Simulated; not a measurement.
All-electron atom: the technetium ion Tc2+ in [Ar] 3d10 4s1.75 4p6 4d5 4f0.25 (fractional occupations, a model configuration). All-electron calculation, scalar-relativistic Kohn-Sham, exchange-only r2SCAN, spin-polarised, spherical densities, finite nucleus; open shells are filled with parallel spins first (spin-orbit coupling, left out, can overturn this in heavy ions); meta-GGA in the generalised Kohn-Sham scheme; Fermi nuclear charge, rms radius 4.4112 fm. Program: a radial shooting solver on a logarithmic mesh with Libxc functionals.

Normalised radial functions P(r) = r R(r), r in bohr:

```
   r/bohr * 4p down, o 4d up (the largest magnitude, 1.03, reaches the edge; | marks zero, & curves that meet)
 0.002988                             &
 0.004083                             &
 0.005578                             &
  0.00762                             o*
  0.01041                             o*
  0.01422                             o *
  0.01943                             o *
  0.02654                             o   *
  0.03626                             o     *
  0.04954                             |o      *
  0.06768                             | o      *
  0.09246                             |   o    *
   0.1263                             |    *o
   0.1726                          *  |        o
   0.2357                  *          |          o
   0.3221               *             |         o
     0.44                      *      |   o
   0.6011                       o     |         *
   0.8212             o               |                       *
    1.122       o                     |                          *
    1.533        o                    |                  *
    2.094              o              |       *
     2.86                     o       | *
    3.908                          o  *
    5.339                            o*
    7.294                             &
    9.964                             &
    13.61                             &
     18.6                             &
```

4p down: eigenvalue -60.739 eV, 2 radial nodes at r = 0.155, 0.504 bohr, <r> = 1.16 bohr, 90 % of the charge inside 1.72 bohr. 4d up: eigenvalue -25.675 eV, 1 radial node at r = 0.505 bohr, <r> = 1.56 bohr, 90 % of the charge inside 2.43 bohr.

Run time: the run behind this took 0.21 s on one thread (processor not recorded).
